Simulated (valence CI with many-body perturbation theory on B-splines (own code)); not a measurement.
**Lv83+: electric-dipole lines**

Method: configuration interaction combined with many-body perturbation theory (CI+MBPT): five valence electrons over a frozen Dirac-Fock core [Ar] 3d10, radial functions for each j: 9 s, 9 p, 8 d, 6 f, 3 g, 1 h, with the one-electron correlation potential Σ1, the two-electron term Σ2, the three-electron term Σ3, Breit, model QED; selected CI, second order for the rest (own B-spline code, finite nucleus).

The last digits are not significant, and no measured levels were compared; by estimate large intervals hold to a few tenths of a per cent, small ones and those within an open d or f shell to about a per cent. Among the levels kept, up to 620 cm⁻¹ of a level comes from second order outside the variational space, and about a tenth of that is noise between levels of different J, which matters for small intervals. The start configuration was taken from a lighter ion of the sequence.

Lines 201 to 226 of 226 in falling wavelength, among levels below 2088.9 eV, chosen from the strongest by gf and those to the six lowest levels. Wavelengths and rates use the calculated energies. Electric multipoles are in the length gauge, E1 and E2 with the static RPA response of the core. Weak lines are less certain than strong ones. Lines between different terms over intervals too small for the method are left out, as are lines whose strength nearly cancels. The highest levels of a list are the least certain.

Levels are named by their leading jj configuration (3d3/2^4 stands for four electrons in 3d with j = 3/2), which in mixed levels can hold well under half, so a name can repeat and another be missing. Letters in brackets count levels of one name in rising energy.

| λ vac (Å) | Upper | Lower | A (s⁻¹) | S (a.u.) |
| --- | --- | --- | --- | --- |
| 8.129 | (4s^2 4p1/2 4d3/2 4d5/2) J=3/2 [b] | (4s^2 4p1/2^2 4d5/2) J=5/2 | 7.08e+13 | 7.51e-02 |
| 8.110 | (4s^2 4p1/2 4d3/2^2) J=3/2 | (4s^2 4p1/2^2 4d3/2) J=3/2 | 1.25e+14 | 1.32e-01 |
| 8.078 | (4s^2 4p1/2 4d3/2 4d5/2) J=7/2 [b] | (4s^2 4p1/2^2 4d5/2) J=5/2 | 4.07e+13 | 8.47e-02 |
| 7.739 | (4s 4p1/2^2 4p3/2 4d5/2) J=5/2 [a] | (4s^2 4p1/2^2 4d3/2) J=3/2 | 2.85e+07 | 3.92e-08 |
| 7.683 | (4s 4p1/2^2 4p3/2 4d5/2) J=3/2 [a] | (4s^2 4p1/2^2 4d3/2) J=3/2 | 5.55e+11 | 4.97e-04 |
| 7.592 | (4s 4p1/2^2 4p3/2 4d5/2) J=1/2 | (4s^2 4p1/2^2 4d3/2) J=3/2 | 1.00e+11 | 4.32e-05 |
| 7.575 | (4s 4p1/2^2 4p3/2 4d5/2) J=3/2 [b] | (4s^2 4p1/2^2 4d3/2) J=3/2 | 4.25e+09 | 3.65e-06 |
| 7.554 | (4s 4p1/2^2 4p3/2 4d5/2) J=5/2 [b] | (4s^2 4p1/2^2 4d3/2) J=3/2 | 8.53e+09 | 1.09e-05 |
| 7.322 | (4s^2 4p1/2 4d3/2 4d5/2) J=5/2 [a] | (4s^2 4p1/2^2 4d3/2) J=3/2 | 2.47e+09 | 2.87e-06 |
| 7.319 | (4s^2 4p1/2 4p3/2 4d5/2) J=3/2 [a] | (4s^2 4p1/2^2 4p3/2) J=3/2 | 6.33e+10 | 4.90e-05 |
| 7.304 | (4s^2 4p1/2 4p3/2 4d5/2) J=5/2 [a] | (4s^2 4p1/2^2 4p3/2) J=3/2 | 6.01e+10 | 6.94e-05 |
| 7.295 | (4s^2 4p1/2 4d3/2 4d5/2) J=3/2 [a] | (4s^2 4p1/2^2 4d3/2) J=3/2 | 4.74e+10 | 3.64e-05 |
| 7.281 | (4s^2 4p1/2 4d3/2 4d5/2) J=1/2 | (4s^2 4p1/2^2 4d3/2) J=3/2 | 2.97e+06 | 1.13e-09 |
| 7.237 | (4s^2 4p1/2 4p3/2 4d5/2) J=5/2 [b] | (4s^2 4p1/2^2 4p3/2) J=3/2 | 4.89e+09 | 5.49e-06 |
| 7.224 | (4s^2 4p1/2 4p3/2 4f5/2) J=5/2 [a] | (4s^2 4p1/2^2 4d3/2) J=3/2 | 3.61e+08 | 4.03e-07 |
| 7.215 | (4s^2 4p1/2 4p3/2 4f5/2) J=3/2 [a] | (4s^2 4p1/2^2 4d3/2) J=3/2 | 3.81e+09 | 2.82e-06 |
| 7.202 | (4s^2 4p1/2 4p3/2 4f5/2) J=5/2 [b] | (4s^2 4p1/2^2 4d3/2) J=3/2 | 2.57e+10 | 2.84e-05 |
| 7.199 | (4s^2 4p1/2 4p3/2 4d5/2) J=3/2 [b] | (4s^2 4p1/2^2 4p3/2) J=3/2 | 1.20e+11 | 8.83e-05 |
| 7.192 | (4s^2 4p1/2 4p3/2 4d5/2) J=1/2 | (4s^2 4p1/2^2 4p3/2) J=3/2 | 2.00e+11 | 7.33e-05 |
| 7.152 | (4s^2 4p1/2 4p3/2 4f5/2) J=3/2 [b] | (4s^2 4p1/2^2 4d3/2) J=3/2 | 1.22e+09 | 8.83e-07 |
| 7.129 | (4s^2 4p1/2 4p3/2 4f5/2) J=1/2 | (4s^2 4p1/2^2 4d3/2) J=3/2 | 1.26e+10 | 4.50e-06 |
| 7.126 | (4s^2 4p1/2 4d3/2 4d5/2) J=5/2 [b] | (4s^2 4p1/2^2 4d3/2) J=3/2 | 3.73e+09 | 4.00e-06 |
| 7.117 | (4s^2 4p1/2 4d3/2 4d5/2) J=3/2 [b] | (4s^2 4p1/2^2 4d3/2) J=3/2 | 1.75e+10 | 1.25e-05 |
| 6.143 | (4s 4p1/2^2 4d3/2^2) J=3/2 | (4s^2 4p1/2^2 4p3/2) J=3/2 | 8.30e+07 | 3.80e-08 |
| 6.111 | (4s 4p1/2^2 4d3/2^2) J=5/2 | (4s^2 4p1/2^2 4p3/2) J=3/2 | 3.63e+10 | 2.45e-05 |
| 6.069 | (4s 4p1/2^2 4d3/2^2) J=1/2 | (4s^2 4p1/2^2 4p3/2) J=3/2 | 8.30e+09 | 1.83e-06 |

Cost: the calculation behind this took 3.7 min of wall time on one thread of Intel Xeon 6975P-C (Granite Rapids). The host was shared, so the time is rough.
